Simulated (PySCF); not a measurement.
PySCF input (PW6B95/def2-TZVPD):

```python
from pyscf import gto, scf, dft

mol = gto.M(
    atom='''
    Sb    0.02374638   -0.01419423    0.32164804
    F     0.65368493    1.21433598   -0.91274954
    F    -0.78824778   -1.13390200   -0.90992269
    ''',
    basis='def2-tzvpd',
    ecp='def2-tzvp',
    charge=1,
    spin=0,
    verbose=4,
)

mf = dft.RKS(mol, xc='pw6b95').density_fit(auxbasis='def2-universal-jkfit')
mf.grids.level = 3
mf.conv_tol = 1e-9
mf.max_cycle = 100
mf.max_memory = 1500
mf.kernel()
if not mf.converged:
    mf = mf.newton()
    mf.kernel(mf.make_rdm1())
mf.analyze()
```

End of the output:

```
Extra cycle  E= -440.110915071322  delta_E= -6.59e-12  |g|= 3.34e-06  |ddm|= 9.09e-06
converged SCF energy = -440.110915071322
**** SCF Summaries ****
Total Energy =                        -440.110915071322211
Nuclear Repulsion Energy =             133.849314903408100
One-electron Energy =                 -954.497079318024134
Two-electron Energy =                  380.536849343293909
Two-electron Coulomb Energy =          421.025929238777792
DFT Exchange-Correlation Energy =      -40.489079895483883
HOMO-LUMO gap [eV] =                     6.593281630456279
**** MO energy ****
MO #1   energy= -25.1183820352783  occ= 2
MO #2   energy= -25.1183716018737  occ= 2
MO #3   energy= -6.14979329006379  occ= 2
MO #4   energy= -4.37513441475714  occ= 2
MO #5   energy= -4.36565068889942  occ= 2
MO #6   energy= -4.362774437884    occ= 2
MO #7   energy= -1.71381912236968  occ= 2
MO #8   energy= -1.7112632700002   occ= 2
MO #9   energy= -1.70687491189677  occ= 2
MO #10  energy= -1.70423219733423  occ= 2
MO #11  energy= -1.69650220411077  occ= 2
MO #12  energy= -1.46391357613512  occ= 2
MO #13  energy= -1.43698706252258  occ= 2
MO #14  energy= -0.877409139122353 occ= 2
MO #15  energy= -0.740869355427602 occ= 2
MO #16  energy= -0.71479784348026  occ= 2
MO #17  energy= -0.711389463644954 occ= 2
MO #18  energy= -0.687294282277229 occ= 2
MO #19  energy= -0.679154784119758 occ= 2
MO #20  energy= -0.645102912495496 occ= 2
MO #21  energy= -0.402804279650763 occ= 0
MO #22  energy= -0.296456446207717 occ= 0
MO #23  energy= -0.268670168668223 occ= 0
MO #24  energy= -0.151369932006961 occ= 0
MO #25  energy= -0.0955436404580839 occ= 0
MO #26  energy= -0.0915681997649678 occ= 0
MO #27  energy= -0.0854920465591703 occ= 0
MO #28  energy= -0.0709375214166537 occ= 0
MO #29  energy= -0.0649089695404637 occ= 0
MO #30  energy= -0.061777100650196 occ= 0
MO #31  energy= -0.0542530853683122 occ= 0
MO #32  energy= -0.0518073396798882 occ= 0
MO #33  energy= 0.0126024901390878 occ= 0
MO #34  energy= 0.0277893460512348 occ= 0
MO #35  energy= 0.0280495985221354 occ= 0
MO #36  energy= 0.0424862836022787 occ= 0
MO #37  energy= 0.0542901334283745 occ= 0
MO #38  energy= 0.0557283048696489 occ= 0
MO #39  energy= 0.108658320613575  occ= 0
MO #40  energy= 0.113448430690391  occ= 0
MO #41  energy= 0.115220580734558  occ= 0
MO #42  energy= 0.127759296123238  occ= 0
MO #43  energy= 0.135086738896461  occ= 0
MO #44  energy= 0.178343759483795  occ= 0
MO #45  energy= 0.207823746885545  occ= 0
MO #46  energy= 0.212134624073921  occ= 0
MO #47  energy= 0.236534889785762  occ= 0
MO #48  energy= 0.283803687778246  occ= 0
MO #49  energy= 0.317540376784731  occ= 0
MO #50  energy= 0.390620066193094  occ= 0
MO #51  energy= 0.392251371698082  occ= 0
MO #52  energy= 0.404782888330464  occ= 0
MO #53  energy= 0.437320307721165  occ= 0
MO #54  energy= 0.456494386463868  occ= 0
MO #55  energy= 0.479263733009633  occ= 0
MO #56  energy= 0.487875763993151  occ= 0
MO #57  energy= 0.490581855243295  occ= 0
MO #58  energy= 0.532475308815285  occ= 0
MO #59  energy= 0.535767148825839  occ= 0
MO #60  energy= 0.579033208717079  occ= 0
MO #61  energy= 0.589686545818182  occ= 0
MO #62  energy= 0.594401369316996  occ= 0
MO #63  energy= 0.603198519209835  occ= 0
MO #64  energy= 0.630097244278186  occ= 0
MO #65  energy= 0.796520256796786  occ= 0
MO #66  energy= 0.812695592445426  occ= 0
MO #67  energy= 0.857542761947723  occ= 0
MO #68  energy= 0.858484822090377  occ= 0
MO #69  energy= 0.875310229495039  occ= 0
MO #70  energy= 0.884129286990556  occ= 0
MO #71  energy= 0.926818099802437  occ= 0
MO #72  energy= 0.927153315389208  occ= 0
MO #73  energy= 0.96228145557092   occ= 0
MO #74  energy= 0.990402729194987  occ= 0
MO #75  energy= 1.01923915507      occ= 0
MO #76  energy= 1.02211031287772   occ= 0
MO #77  energy= 1.0436953990924    occ= 0
MO #78  energy= 1.16980458238326   occ= 0
MO #79  energy= 1.32617095611922   occ= 0
MO #80  energy= 1.98521719771333   occ= 0
MO #81  energy= 2.01364423951032   occ= 0
MO #82  energy= 2.01454906383666   occ= 0
MO #83  energy= 2.04491500949001   occ= 0
MO #84  energy= 2.04874616463771   occ= 0
MO #85  energy= 2.05583052075333   occ= 0
MO #86  energy= 2.06704984168103   occ= 0
MO #87  energy= 2.07462114282681   occ= 0
MO #88  energy= 2.08156352244816   occ= 0
MO #89  energy= 2.12876904799092   occ= 0
MO #90  energy= 2.14019172578092   occ= 0
MO #91  energy= 2.15459452761915   occ= 0
MO #92  energy= 2.24945525036557   occ= 0
MO #93  energy= 2.31050510910889   occ= 0
MO #94  energy= 2.3412527887729    occ= 0
MO #95  energy= 2.4201502741042    occ= 0
MO #96  energy= 2.58654811437246   occ= 0
MO #97  energy= 3.12363123581345   occ= 0
MO #98  energy= 3.12700488604539   occ= 0
MO #99  energy= 3.13432342658814   occ= 0
MO #100 energy= 3.20981312770898   occ= 0
MO #101 energy= 3.36130434626133   occ= 0
MO #102 energy= 3.5791187010891    occ= 0
MO #103 energy= 3.68225297952502   occ= 0
MO #104 energy= 3.91074514173802   occ= 0
MO #105 energy= 4.02482491466244   occ= 0
MO #106 energy= 6.61172611846061   occ= 0
MO #107 energy= 6.62463328392035   occ= 0
[...]
```
